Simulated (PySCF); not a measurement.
Identify the unknown among the candidates.

All candidates are C8H6O2.

| technique | computed result |
| --- | --- |
| Dipole | 0.00 D [CAM-B3LYP/def2-SVPD] |
| UV, strongest line | among the 6 lowest singlet transitions: S4 at 4.97 eV (250 nm, f = 0.432) [TDDFT CAM-B3LYP/def2-SVPD] |
| Polarisability | 102.0 au [CAM-B3LYP/def2-SVPD] |
| Rotational structure | rotational constants A, B, C: 4.848, 0.703, 0.614 GHz [PBE0-D3(BJ)/def2-SVP] |
| UV, first state | lowest singlet excitation: 3.70 eV (335 nm, f = 0.000) [TDDFT CAM-B3LYP/def2-SVPD] |

Electronic properties: PySCF, gas phase, density fitting. Levels stand in brackets. The structure is a single PBE0-D3(BJ)/def2-SVP conformer in the gas phase; no vibrational or solvent corrections.

Question: Which candidate is it?
A. `c1coc(-c2ccoc2)c1`
B. `O=Cc1ccc(C=O)cc1`
C. `c1coc(-c2ccco2)c1`

Answer: B. It is `O=Cc1ccc(C=O)cc1`. Numbering: `[O:1]=[CH:2][c:3]1[cH:4][cH:5][c:6]([CH:7]=[O:8])[cH:9][cH:10]1`. Its formula, C8H6O2, gives 6 degrees of unsaturation: 1 ring and 5 π bonds in the structure found (Kekulé form). The vanishing dipole is forced by symmetry. The optimised geometry has point group C2h and is an asymmetric top.

The others, at the same levels:
- `c1coc(-c2ccoc2)c1` fails: its computed lowest singlet excitation is 5.08 eV (244 nm, f = 0.374) (against 3.70 eV), static isotropic polarisability is 97.8 au (against 102.0 au) and smallest rotational constant is 0.716 GHz (against 0.614 GHz).
- `c1coc(-c2ccco2)c1` fails: its computed lowest singlet excitation is 4.64 eV (267 nm, f = 0.586) (against 3.70 eV), rotational constant A is 4.654 GHz (against 4.848 GHz) and smallest rotational constant is 0.742 GHz (against 0.614 GHz).

Each candidate is one conformer, not necessarily the lowest. Dipoles, sizes and rotational constants follow the conformer. The torsions of the flexible species, by atom-mapped SMILES:
- `[O:1]=[CH:2][c:3]1[cH:4][cH:5][c:6]([CH:7]=[O:8])[cH:9][cH:10]1`: O1–C2–C3–C4 0°, C5–C6–C7–O8 180°
- `[cH:1]1[cH:2][o:3][c:4](-[c:5]2[cH:6][cH:7][o:8][cH:9]2)[cH:10]1`: O3–C4–C5–C6 180°
- `[cH:1]1[cH:2][o:3][c:4](-[c:5]2[cH:6][cH:7][cH:8][o:9]2)[cH:10]1`: O3–C4–C5–C6 0°

Wall time of the runs with 16 atoms in the input: PBE0-D3(BJ)/def2-SVP geometry optimisation (3 runs), 74 s to 2 min each; TDDFT CAM-B3LYP/def2-SVPD (3 runs), 1.8 to 2.5 min each. They ran on one thread of Arm Neoverse V2 (where recorded). The times give a sense of scale, and aren't a controlled comparison. Some hosts were shared with other jobs, which can slow a run.
